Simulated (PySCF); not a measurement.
Dipole moment (D) of eight silicon and germanium compounds: PBE beside ωB97X, computed with PySCF for isolated molecules in the bases named; differences from unrounded values. The eight are the first of their class met in an unordered collection, after screening for sound electronic states; none was chosen by its value, except that the dipole had to exceed 0.05 D. Each molecule has one DFT geometry for both levels.

| molecule | basis | ωB97X |
|---|---|---|
| GeH7NSi2, SMILES [SiH2]1[NH][GeH2][SiH2]1 | def2-TZVP | 0.55 |
| C3H10OSi2, SMILES CC(=O)[SiH2]C[SiH3] | def2-TZVP | 2.04 |
| C4H11FSi, SMILES CCC[C@@H](F)[SiH3] | def2-TZVP | 1.66 |
| C2H9ClOSi2, SMILES C[Si@@H](Cl)[C@@H](O)[SiH3] | def2-TZVP | 3.02 |
| C3H6F2Si, SMILES C/C(F)=C/[SiH2]F | def2-TZVP | 2.79 |
| Si(Cl)(OH)2(OMe) (CH₅ClO₃Si), SMILES O[Si](Cl)(O)OC | def2-TZVP | 0.45 |
| FGeH7Si2, SMILES F[SiH2][SiH2][GeH3] | def2-TZVP | 1.38 |
| CH₅F₃Si₂, SMILES C[Si@H](F)[SiH](F)F | def2-TZVP | 2.29 |

Question: Estimate the PBE values and say how PBE differs from ωB97X over the set. (Estimate from the structure and the level; the computed values follow.)

Answer: 
```
molecule                                              PBE  difference
---------------------------------------------------  ----  ----------
GeH7NSi2, SMILES [SiH2]1[NH][GeH2][SiH2]1            0.65        0.10
C3H10OSi2, SMILES CC(=O)[SiH2]C[SiH3]                1.88       -0.15
C4H11FSi, SMILES CCC[C@@H](F)[SiH3]                  1.55       -0.11
C2H9ClOSi2, SMILES C[Si@@H](Cl)[C@@H](O)[SiH3]       2.83       -0.20
C3H6F2Si, SMILES C/C(F)=C/[SiH2]F                    2.73       -0.07
Si(Cl)(OH)2(OMe) (CH₅ClO₃Si), SMILES O[Si](Cl)(O)OC  0.34       -0.11
FGeH7Si2, SMILES F[SiH2][SiH2][GeH3]                 1.33       -0.05
CH₅F₃Si₂, SMILES C[Si@H](F)[SiH](F)F                 2.24       -0.06
```
PBE lies below ωB97X in 7 and above it in 1 of the eight; the mean signed difference is -0.08 and the largest -0.20 D.
